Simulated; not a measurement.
Reactions of `C[SiH2][Al]([F])[F]`.

Computed with an electronic-structure code on PBE0-D4/def2-TZVP structures; ΔE is electronic, products minus reactants. CCSD(T)/CBS is the MP2 limit (def2-TZVPP, def2-QZVPP) plus CCSD(T) − MP2 in def2-TZVPP, frozen cores. This one scheme is used for every species. def2 core potentials past Kr. For Sb, Se outer-core shells are correlated without core-valence functions, which leaves a few kJ/mol of doubt a bond. Scalar relativity is left out up to krypton. Each species was taken in one conformer, which may not be the lowest.

**Question.** Order these by ΔE at CCSD(T)/CBS, lowest first. (An estimate is asked.)
A. `C[SiH2][Al]([F])[F]` + H₂Se → `[F][Al]([F])[SeH]` + `C[SiH3]`
B. `C[SiH2][Al]([F])[F]` + `[SH][SbH2]` → `C[SiH2][S][SbH2]` + `[F][AlH][F]`
C. `C[SiH2][Al]([F])[F]` + `CC(C)N` → `CC(C)[NH][Al]([F])[F]` + `C[SiH3]`
D. `C[SiH2][Al]([F])[F]` + `C=C(O)F` → `C=C(F)O[SiH2]C` + `[F][AlH][F]`
E. `C[SiH2][Al]([F])[F]` + `NCS[SiH3]` → `CNCS[SiH3]` + `[F][Al]([F])[SiH3]`
F. `C[SiH2][Al]([F])[F]` + `C[SiH3]` → `C[SiH2]C` + `[F][Al]([F])[SiH3]`
G. `C[SiH2][Al]([F])[F]` + `F[SiH3]` → `C[SiH2][SiH2]F` + `[F][AlH][F]`
H. `C[SiH2][Al]([F])[F]` + `BN[SiH](C)C` → `BN([SiH2]C)[SiH](C)C` + `[F][AlH][F]`

**Answer.** A (-1.14 eV), D (-0.93 eV), C (-0.84 eV), B (-0.66 eV), H (-0.47 eV), F (-0.05 eV), G (+0.15 eV), E (+0.55 eV).

Largest T1 diagnostic: 0.014, for `[F][Al]([F])[SiH3]`.

Wall times of runs on species here (3 to 21 atoms): PBE0-D4/def2-TZVPP single point (19 runs), 0.55 to 9 s each on 2 to 4 threads, plus one NVIDIA H100 GPU for 3 of the runs; PBE0-D4/def2-TZVP vibrational analysis (13 runs), 4.5 s to 3.4 min each on 2 to 4 threads. They ran on various AMD EPYC, Arm Neoverse and Intel Xeon processors (where recorded). Some hosts and some GPUs were shared, so the times are rough. The program was a development build.
